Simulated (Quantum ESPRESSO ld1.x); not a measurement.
Results of a calculation; reference values are marked as such.
Question: Am V, 91 electrons, occupied as [Rn] 5f4.75 7s0.25 (fractional occupations, a model configuration). Code: ld1.x of Quantum ESPRESSO 7.5. Model: scalar-relativistic Kohn-Sham, PW91, spin-unpolarised, spherical densities, point nucleus. Some entries of the table are withheld. Estimate them.

| orbital | occ. | eigenvalue (eV) | <1/r> (bohr^-1) | <r^2> (bohr^2) |
|---|---|---|---|---|
| 1s | 2 | -125717 | 130.7 | (1) |
| 2s | 2 | -23835.3 | 30.79 | 0.003543 |
| 2p | 6 | -19557.6 | 25.17 | 0.003231 |
| 3s | 2 | -6114.95 | (2) | 0.02271 |
| 3p | 6 | -4937.75 | 9.738 | 0.02471 |
| 3d | 10 | -3972.17 | 9.000 | 0.02063 |
| 4s | 2 | -1621.78 | 4.942 | 0.1041 |
| 4p | 6 | -1238.07 | (3) | 0.1227 |
| 4d | 10 | -871.131 | 3.888 | 0.1333 |
| 4f | 14 | -488.607 | 3.549 | (4) |
| 5s | 2 | -400.725 | 2.255 | 0.4364 |
| 5p | 6 | -279.987 | 1.936 | 0.5573 |
| 5d | 10 | -157.803 | 1.621 | 0.7600 |
| 6s | 2 | -93.8174 | 0.9854 | 2.011 |
| 6p | 6 | -63.3085 | 0.7975 | 2.938 |
| 5f | 4.75 | -46.3240 | 1.114 | 1.636 |
| 6d | 0 | -34.7886 | 0.5714 | 5.537 |
| 7s | 0.25 | -32.6562 | 0.4390 | 9.379 |
| 7p | 0 | -24.9654 | 0.3606 | 13.64 |

Answer: 
(1) 1s <r^2> (bohr^2): 0.0002380
(2) 3s <1/r> (bohr^-1): 11.31
(3) 4p <1/r> (bohr^-1): 4.305
(4) 4f <r^2> (bohr^2): 0.1299

Cost: the calculation behind this needed 0.96 s on one thread (processor not recorded).
